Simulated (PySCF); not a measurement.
Job file and geometry (Å, from GFN2-xTB) of a spin–spin coupling run on `C1(Br)=C[C@H](N=C)CO1`, C₅H₆BrNO, PySCF 2.14.0, density-fitted response routines, B3LYP/pcJ-1 Br:pcSseg-1 indirect spin-spin coupling, non-relativistic, gas phase; density fitting, a coarse starting grid and PySCF grid level 2 are the driver's defaults:

```
$ OMP_NUM_THREADS=1 python probes_run.py task.json out

{"job": {"kind": "j", "xc": "B3LYP", "basis": "pcJ-1"}, "charge": 0, "multiplicity": 1}
C     -2.230863     1.045097     0.562474
N     -1.144415     0.611217     1.003248
C     -0.276077    -0.162669     0.159806
C      0.966375     0.625857    -0.179341
C      2.006115    -0.005669     0.350312
Br     3.809728     0.464821     0.281849
O      1.743439    -1.156398     1.002765
C      0.328814    -1.337187     0.966371
H     -2.607612     0.861799    -0.450680
H     -2.847161     1.641652     1.217936
H     -0.791952    -0.503008    -0.756337
H      0.967675     1.544708    -0.727015
H     -0.046874    -1.321728     1.993191
H      0.122129    -2.308965     0.513430
```

Q: What does the program print?

A: 
```
coarse grid: 58368 points
cycle   1  E = -2897.8827060762  dE =  1.175e-01  |g| = 9.691e-01  |ddm| = 3.542e+00
cycle   2  E = -2897.7715707230  dE =  1.111e-01  |g| = 1.086e+00  |ddm| = 1.214e+00
cycle   3  E = -2897.9536508447  dE = -1.821e-01  |g| = 3.236e-01  |ddm| = 9.179e-01
cycle   4  E = -2897.9714649692  dE = -1.781e-02  |g| = 1.059e-01  |ddm| = 2.360e-01
cycle   5  E = -2897.9734290964  dE = -1.964e-03  |g| = 3.451e-02  |ddm| = 8.396e-02
cycle   6  E = -2897.9736386465  dE = -2.096e-04  |g| = 8.525e-03  |ddm| = 2.557e-02
cycle   7  E = -2897.9736527122  dE = -1.407e-05  |g| = 2.533e-03  |ddm| = 1.001e-02
cycle   8  E = -2897.9736540438  dE = -1.332e-06  |g| = 1.187e-03  |ddm| = 2.987e-03
final grid: 123552 points
cycle   9  E = -2897.9735865715  dE =  9.103e-07  |g| = 2.349e-03  |ddm| = 3.346e-03
cycle  10  E = -2897.9735821653  dE =  4.406e-06  |g| = 4.946e-03  |ddm| = 5.684e-03
cycle  11  E = -2897.9735878410  dE = -5.676e-06  |g| = 2.927e-04  |ddm| = 3.917e-03
cycle  12  E = -2897.9735878570  dE = -1.599e-08  |g| = 4.459e-05  |ddm| = 2.374e-04
cycle  13  E = -2897.9735878574  dE = -4.425e-10  |g| = 9.338e-06  |ddm| = 3.667e-05
converged SCF energy = -2897.9735878574

Indirect spin-spin couplings (Hz)
  i      j    bonds     total        FC       PSO       DSO        SD
  0 C    1 N    1     -7.508   -13.773     8.450    -0.056    -2.129
  0 C    2 C    2     -3.943    -3.490    -0.413    -0.040         -
  0 C    3 C    3      3.089     3.005     0.111    -0.027         -
  0 C    4 C    4      0.213     0.164     0.095    -0.046         -
  0 C    7 C    3      6.727     6.691     0.097    -0.061         -
  0 C    8 H    1    158.527   158.052    -0.276     0.751         -
  0 C    9 H    1    187.209   186.698    -0.176     0.687         -
  0 C   10 H    3     10.265    10.662    -0.469     0.072         -
  0 C   11 H    4     -0.261    -0.266     0.038    -0.033         -
  0 C   12 H    4     -0.199    -0.249     0.254    -0.205         -
  0 C   13 H    4      0.315     0.336     0.229    -0.250         -
  1 N    2 C    1      2.223     1.728     1.171    -0.117    -0.560
  1 N    3 C    2     -0.327    -0.677     0.226    -0.032     0.156
  1 N    4 C    3     -1.485    -1.415    -0.008    -0.010    -0.053
  1 N    6 O    3      0.488     0.395     0.030    -0.004     0.067
  1 N    7 C    2     -6.743    -6.887     0.132    -0.030     0.042
  1 N    8 H    2      3.902     2.268     1.427     0.258    -0.050
  1 N    9 H    2    -11.174   -12.634     1.388     0.205    -0.133
  1 N   10 H    2      0.676     0.416     0.183     0.060     0.017
  1 N   11 H    3     -0.701    -0.688    -0.063    -0.017     0.066
  1 N   12 H    3     -5.069    -5.168     0.221    -0.177     0.055
  1 N   13 H    3     -3.973    -4.028    -0.042     0.093     0.004
  2 C    3 C    1     42.748    43.682    -1.259     0.325         -
  2 C    4 C    2      7.565     7.492    -0.049     0.122         -
  2 C    6 O    2      1.189     0.819     0.395    -0.024         -
  2 C    7 C    1     39.228    39.553    -0.636     0.311         -
  2 C    8 H    3     15.064    15.250    -0.305     0.120         -
  2 C    9 H    3     19.622    19.711     0.418    -0.508         -
  2 C   10 H    1    143.747   142.417     0.041     1.288         -
  2 C   11 H    2      4.753     4.762     0.102    -0.111         -
  2 C   12 H    2     -4.112    -4.159    -0.034     0.081         -
  2 C   13 H    2      0.584     0.659    -0.128     0.053         -
  3 C    4 C    1     95.487   102.767    -7.694     0.414         -
  3 C    6 O    2      0.001    -0.614     0.618    -0.003         -
  3 C    7 C    2     -0.923    -0.731    -0.256     0.064         -
  3 C    8 H    4     -1.474    -1.466     0.003    -0.011         -
  3 C    9 H    4     -1.752    -1.796     0.259    -0.215         -
  3 C   10 H    2     -4.305    -4.326    -0.076     0.098         -
  3 C   11 H    1    194.814   193.489     0.159     1.166         -
  3 C   12 H    3      0.964     1.029     0.185    -0.250         -
  3 C   13 H    3      1.470     1.554     0.190    -0.274         -
  4 C    6 O    1     33.575    28.340     5.452    -0.217         -
  4 C    7 C    2      2.461     2.613    -0.228     0.077         -
  4 C    8 H    5      0.152     0.087     0.196    -0.131         -
  4 C    9 H    5      0.508     0.446     0.230    -0.168         -
  4 C   10 H    3      7.001     7.009     0.097    -0.104         -
  4 C   11 H    2      8.080     9.005    -0.884    -0.041         -
  4 C   12 H    3      3.748     3.764     0.167    -0.183         -
  4 C   13 H    3      4.045     4.050     0.238    -0.243         -
  6 O    7 C    1     23.125    24.347    -1.066    -0.155         -
  6 O   10 H    3     -1.409    -1.472    -0.083     0.147         -
  6 O   11 H    3     -2.277    -2.268    -0.294     0.286         -
  6 O   12 H    2     -8.267    -7.780    -0.474    -0.013         -
  6 O   13 H    2     -9.897    -9.413    -0.479    -0.005         -
  7 C    8 H    4     -0.932    -0.936     0.159    -0.155         -
  7 C    9 H    4     -1.098    -1.113     0.263    -0.248         -
  7 C   10 H    2      3.741     3.853    -0.161     0.048         -
  7 C   11 H    3      5.860     5.859     0.438    -0.437         -
  7 C   12 H    1    159.129   158.390    -0.366     1.105         -
  7 C   13 H    1    154.128   153.235    -0.169     1.061         -
  8 H    9 H    2     17.029    16.913     3.485    -3.368         -
  8 H   10 H    4     -0.165    -0.266    -1.906     2.007         -
  9 H   10 H    4     -1.437    -1.303     1.648    -1.781         -
  9 H   11 H    5      0.160     0.133     0.673    -0.645         -
 10 H   11 H    3      3.292     3.154     0.601    -0.463         -
 10 H   12 H    3      5.642     5.646     1.814    -1.818         -
 10 H   13 H    3     10.294    10.222    -0.725     0.797         -
 11 H   12 H    4     -0.156    -0.156     1.793    -1.793         -
 11 H   13 H    4     -0.340    -0.332     1.782    -1.790         -
 12 H   13 H    2    -10.671   -10.845     2.129    -1.955         -
```

Size and cost of the density-fitted run: 290 basis functions, 2.1 min wall time on 1 thread of an Intel Xeon, shared host; peak memory 1.3 GiB.
